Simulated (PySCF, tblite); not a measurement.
Isomers of C6H9NO2Si, one GFN2-xTB conformer each. Single-point energies are computed at PBE0/pcSseg-1 (PySCF, gas phase, no added dispersion term), electronic only.

| SMILES | GFN2-xTB relative energy (kJ/mol) |
| --- | --- |
| C=C[C@H](O[SiH2]C#N)C(C)=O | 50.8 |
| N#CCC[C@@H]1OCC(=O)[SiH2]1 | 145.7 |
| C=C(C#N)C[SiH2]C(=O)OC | 158.4 |
| O=Cc1coc(CC[SiH3])n1 | 0.0 |

Conformers: `[CH2:1]=[CH:2][C@H:3]([O:4][SiH2:5][C:6]#[N:7])[C:8]([CH3:9])=[O:10]` with C1–C2–C3–O4 -134°, C2–C3–O4–Si5 -104°, C3–O4–Si5–C6 -72°, C2–C3–C8–C9 -75°; `[N:1]#[C:2][CH2:3][CH2:4][C@@H:5]1[O:6][CH2:7][C:8](=[O:9])[SiH2:10]1` with C2–C3–C4–C5 -66°, C3–C4–C5–O6 -64°, C4–C5–O6–C7 -172°, C5–O6–C7–C8 45°, O6–C7–C8–O9 165°, C7–C8–Si10–C5 -7°; `[CH2:1]=[C:2]([C:3]#[N:4])[CH2:5][SiH2:6][C:7](=[O:8])[O:9][CH3:10]` with C1–C2–C5–Si6 106°, C2–C5–Si6–C7 -174°, C5–Si6–C7–O8 14°, Si6–C7–O9–C10 -179°; `[O:1]=[CH:2][c:3]1[cH:4][o:5][c:6]([CH2:7][CH2:8][SiH3:9])[n:10]1` with O1–C2–C3–C4 0°, O5–C6–C7–C8 71°, C6–C7–C8–Si9 56°.

What does PBE0/pcSseg-1 give for the same structures?

| SMILES | PBE0/pcSseg-1 E (Eh) | PBE0/pcSseg-1 (kJ/mol) | GFN2-xTB (kJ/mol) | point group |
| --- | --- | --- | --- | --- |
| C=C[C@H](O[SiH2]C#N)C(C)=O | -728.05233 | 0.0 | 50.8 | C1 |
| O=Cc1coc(CC[SiH3])n1 | -728.04304 | 24.4 | 0.0 | C1 |
| C=C(C#N)C[SiH2]C(=O)OC | -728.03037 | 57.7 | 158.4 | C1 |
| N#CCC[C@@H]1OCC(=O)[SiH2]1 | -728.01564 | 96.3 | 145.7 | C1 |

GFN2-xTB puts O=Cc1coc(CC[SiH3])n1 lowest instead; measured from each level's own lowest isomer, the values differ by up to 100.7 kJ/mol (C=C(C#N)C[SiH2]C(=O)OC: 158.4 against 57.7). As drawn, the lowest has an Si–O bond and a C=C bond outside aromatic rings, which the highest lacks.

Which frontier levels, dipoles and rotational constants go with these structures?

| SMILES | HOMO (eV, PBE0/pcSseg-1) | LUMO (eV) | dipole (D) | A, B, C (MHz) |
| --- | --- | --- | --- | --- |
| C=C[C@H](O[SiH2]C#N)C(C)=O | -7.96 | -1.68 | 6.35 | 2028, 789.1, 623.6 |
| O=Cc1coc(CC[SiH3])n1 | -7.55 | -1.73 | 3.82 | 2275, 633.2, 561.2 |
| C=C(C#N)C[SiH2]C(=O)OC | -7.81 | -1.48 | 3.51 | 2861, 466.3, 431.1 |
| N#CCC[C@@H]1OCC(=O)[SiH2]1 | -6.79 | -1.62 | 3.25 | 2507, 590.2, 555.5 |

What happens when harmonic zero-point energies from GFN2-xTB frequencies are added?

```tsv
SMILES	ZPE (kJ/mol)	electronic (kJ/mol)	with ZPE (kJ/mol)
C=C[C@H](O[SiH2]C#N)C(C)=O	354.1	0.0	0.0
O=Cc1coc(CC[SiH3])n1	354.6	24.4	24.9
C=C(C#N)C[SiH2]C(=O)OC	350.8	57.7	54.4
N#CCC[C@@H]1OCC(=O)[SiH2]1	359.8	96.3	102.1
```

The zero-point energies span 9.0 kJ/mol. The order is unchanged.

As an exercise, what shares would exp(−E/RT) give at 1000 K from these electronic energies alone (no entropy, no degeneracies)?

RT = 8.314 kJ/mol: C=C[C@H](O[SiH2]C#N)C(C)=O 94.9 %, O=Cc1coc(CC[SiH3])n1 5.1 %, C=C(C#N)C[SiH2]C(=O)OC 0.1 %, N#CCC[C@@H]1OCC(=O)[SiH2]1 under 0.1 %.

Wall times with 19 atoms in the input: PBE0/pcSseg-1 NMR shielding in PySCF (4 runs), 37 s to 1.8 min each. They ran on one thread of Arm Neoverse N1 or Arm Neoverse V2. The hosts were shared with other jobs, which can slow a run.
